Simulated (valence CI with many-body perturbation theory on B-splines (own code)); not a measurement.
E1 line list for Hs⁹⁴⁺

Computed by relativistic CI+MBPT: four valence electrons over a frozen Dirac-Fock core [Ne], a basis of 11 s, 11 p, 10 d, 8 f, 5 g, 2 h functions for each j, with the one-electron correlation potential Σ1 (screened to all orders), the two-electron term Σ2, the three-electron term Σ3, Breit, model QED; selected single and double excitations, second order for the rest, scaled by the run's own slope (own B-spline code, finite nucleus).

No measured spectrum was set against this ion. As an estimate, large intervals hold to a few tenths of a per cent, small ones and those within an open d or f shell to about a per cent. Among the levels kept, up to 690 cm⁻¹ of a level comes from second order outside the variational space, and about a tenth of that is noise between levels of different J, which matters for small intervals.

Lines 101 to 150 of 522 in falling wavelength, among levels below 70394 × 10³ cm⁻¹, chosen from the strongest by gf and those to the six lowest levels. Wavelengths and rates use the calculated energies. Electric multipoles are in the length gauge, E1 and E2 with the static RPA response of the core. Weak lines are less certain than strong ones. Lines between different terms over intervals too small for the method are left out, as are lines whose strength nearly cancels. The highest levels of a list are the least certain.

Levels are named by their leading jj configuration (3d3/2^4 stands for four electrons in 3d with j = 3/2), which in mixed levels can hold well under half, so a name can repeat and another be missing. Letters in brackets count levels of one name in rising energy.

```
λ vac (Å)                           Upper                           Lower   A (s⁻¹)  S (a.u.)
    14.62          (3s^2 3p3/2 3d5/2) J=1              (3s^2 3p3/2^2) J=0  2.60e+12  1.20e-02
    14.61  (3s 3p1/2 3d3/2 3d5/2) J=2 [b]  (3s 3p1/2 3p3/2 3d3/2) J=2 [c]  1.17e+12  8.99e-03
    14.61      (3s 3p1/2 3d5/2^2) J=4 [b]  (3s 3p1/2 3p3/2 3d5/2) J=3 [c]  5.21e+11  7.22e-03
    14.61  (3s 3p1/2 3p3/2 3d5/2) J=4 [b]          (3s 3p1/2 3p3/2^2) J=3  1.43e+12  1.98e-02
    14.60          (3s^2 3d3/2 3d5/2) J=2          (3s^2 3p3/2 3d3/2) J=1  1.82e+12  1.40e-02
    14.59      (3s 3p3/2^2 3d5/2) J=2 [a]                (3s 3p3/2^3) J=2  3.33e+12  2.55e-02
    14.57      (3s 3p3/2^2 3d5/2) J=3 [b]                (3s 3p3/2^3) J=2  7.30e+11  7.79e-03
    14.57          (3s^2 3p1/2 3d5/2) J=2          (3s^2 3p1/2 3p3/2) J=1  2.45e+12  1.87e-02
    14.57       (3p1/2^2 3p3/2 3d5/2) J=1           (3p1/2^2 3p3/2^2) J=0  1.69e+12  7.75e-03
    14.56      (3s 3p1/2 3d5/2^2) J=3 [b]  (3s 3p1/2 3p3/2 3d5/2) J=3 [c]  6.09e+11  6.50e-03
    14.56  (3s 3p1/2 3d3/2 3d5/2) J=2 [a]  (3s 3p1/2 3p3/2 3d3/2) J=1 [a]  1.36e+12  1.04e-02
    14.56      (3s 3p1/2 3d5/2^2) J=3 [a]  (3s 3p1/2 3p3/2 3d5/2) J=2 [b]  5.96e+11  6.36e-03
    14.56  (3s 3p1/2 3d3/2 3d5/2) J=2 [c]  (3s 3p1/2 3p3/2 3d3/2) J=1 [c]  9.13e+11  6.96e-03
    14.54          (3s 3p1/2^2 3d5/2) J=3          (3s 3p1/2^2 3p3/2) J=2  2.19e+12  2.33e-02
    14.54  (3s 3p1/2 3p3/2 3d5/2) J=2 [c]      (3s 3p1/2 3p3/2^2) J=1 [a]  2.47e+12  1.88e-02
    14.50      (3s 3p1/2 3d3/2 3d5/2) J=5      (3s 3p1/2 3p3/2 3d3/2) J=4  2.33e+12  3.85e-02
    14.50  (3s 3p1/2 3d3/2 3d5/2) J=3 [a]  (3s 3p1/2 3p3/2 3d3/2) J=2 [a]  2.04e+12  2.14e-02
    14.49      (3s 3p3/2^2 3d5/2) J=2 [c]                (3s 3p3/2^3) J=1  4.67e+12  3.51e-02
    14.49       (3p1/2^2 3p3/2 3d5/2) J=3  (3s 3p1/2 3p3/2 3d3/2) J=2 [b]  2.81e+12  2.95e-02
    14.48          (3s^2 3d3/2 3d5/2) J=1          (3s^2 3p3/2 3d3/2) J=1  1.23e+12  5.53e-03
    14.48      (3s 3p1/2 3d5/2^2) J=2 [a]  (3s 3p1/2 3p3/2 3d5/2) J=3 [a]  6.88e+11  5.15e-03
    14.48  (3s 3p1/2 3d3/2 3d5/2) J=2 [c]  (3s 3p1/2 3p3/2 3d3/2) J=1 [b]  1.06e+12  7.92e-03
    14.47          (3s^2 3d3/2 3d5/2) J=1          (3s^2 3p3/2 3d3/2) J=0  1.33e+12  5.98e-03
    14.47  (3s 3p1/2 3p3/2 3d5/2) J=3 [a]      (3s 3p1/2 3p3/2^2) J=2 [a]  3.39e+12  3.55e-02
    14.47  (3s 3p1/2 3p3/2 3d5/2) J=1 [c]      (3s 3p1/2 3p3/2^2) J=1 [a]  1.59e+12  7.14e-03
    14.46  (3s 3p1/2 3d3/2 3d5/2) J=4 [b]  (3s 3p1/2 3p3/2 3d3/2) J=3 [a]  9.90e+11  1.33e-02
    14.44  (3s 3p1/2 3p3/2 3d5/2) J=2 [c]      (3s 3p1/2 3p3/2^2) J=2 [b]  8.25e+11  6.13e-03
    14.43  (3s 3p1/2 3p3/2 3d5/2) J=1 [b]          (3s 3p1/2 3p3/2^2) J=0  1.51e+12  6.71e-03
    14.40  (3s 3p1/2 3d3/2 3d5/2) J=1 [a]  (3s 3p1/2 3p3/2 3d3/2) J=1 [a]  1.20e+12  5.31e-03
    14.39          (3s^2 3p3/2 3d5/2) J=3              (3s^2 3p3/2^2) J=2  4.50e+12  4.63e-02
    14.39  (3s 3p1/2 3p3/2 3d5/2) J=3 [d]      (3s 3p1/2 3p3/2^2) J=2 [b]  2.62e+12  2.69e-02
    14.38  (3s 3p1/2 3d3/2 3d5/2) J=2 [a]  (3s 3p1/2 3p3/2 3d3/2) J=2 [a]  9.74e+11  7.15e-03
    14.38  (3s 3p1/2 3d3/2 3d5/2) J=4 [c]      (3s 3p1/2 3p3/2 3d3/2) J=4  3.57e+11  4.72e-03
    14.37       (3p1/2^2 3d3/2 3d5/2) J=4          (3s 3p1/2 3d3/2^2) J=3  6.71e+11  8.84e-03
    14.37           (3p1/2^2 3d5/2^2) J=4  (3s 3p1/2 3d3/2 3d5/2) J=4 [b]  4.45e+11  5.86e-03
    14.35      (3s 3p1/2 3d5/2^2) J=1 [b]  (3s 3p1/2 3p3/2 3d5/2) J=1 [c]  1.45e+12  6.34e-03
    14.35  (3s 3p1/2 3d3/2 3d5/2) J=1 [a]      (3s 3p1/2 3p3/2 3d3/2) J=0  1.37e+12  6.01e-03
    14.34              (3s^2 3d5/2^2) J=0          (3s^2 3p3/2 3d5/2) J=1  6.05e+12  8.81e-03
    14.33  (3s 3p1/2 3d3/2 3d5/2) J=4 [d]  (3s 3p1/2 3p3/2 3d3/2) J=3 [c]  1.42e+12  1.86e-02
    14.33  (3s 3p1/2 3p3/2 3d5/2) J=4 [c]          (3s 3p1/2 3p3/2^2) J=3  2.32e+12  3.03e-02
    14.32           (3p1/2^2 3d5/2^2) J=2       (3p1/2^2 3p3/2 3d5/2) J=2  2.17e+12  1.58e-02
    14.32      (3s 3p1/2 3d5/2^2) J=3 [a]  (3s 3p1/2 3p3/2 3d5/2) J=3 [b]  2.58e+12  2.62e-02
    14.30      (3s 3p1/2 3d5/2^2) J=2 [b]  (3s 3p1/2 3p3/2 3d5/2) J=2 [b]  1.60e+12  1.15e-02
    14.29          (3s^2 3d3/2 3d5/2) J=4          (3s^2 3p3/2 3d3/2) J=3  2.46e+12  3.19e-02
    14.29      (3s 3p1/2 3d5/2^2) J=1 [b]  (3s 3p1/2 3p3/2 3d5/2) J=2 [c]  1.05e+12  4.53e-03
    14.25              (3s^2 3d5/2^2) J=2          (3s^2 3p3/2 3d5/2) J=2  3.51e+12  2.50e-02
    14.24           (3p1/2^2 3d5/2^2) J=0       (3p1/2^2 3p3/2 3d5/2) J=1  3.77e+12  5.38e-03
    14.24              (3s^2 3d5/2^2) J=4          (3s^2 3p3/2 3d5/2) J=4  1.40e+12  1.80e-02
    14.24      (3s 3p1/2 3d5/2^2) J=2 [a]  (3s 3p1/2 3p3/2 3d5/2) J=2 [a]  3.14e+12  2.24e-02
    14.23          (3s 3p1/2 3d5/2^2) J=5      (3s 3p1/2 3p3/2 3d5/2) J=5  1.27e+12  1.98e-02
```

The calculation behind this took 2.4 min on one thread of Arm Neoverse V1. The host was shared with other jobs, which can slow a run.
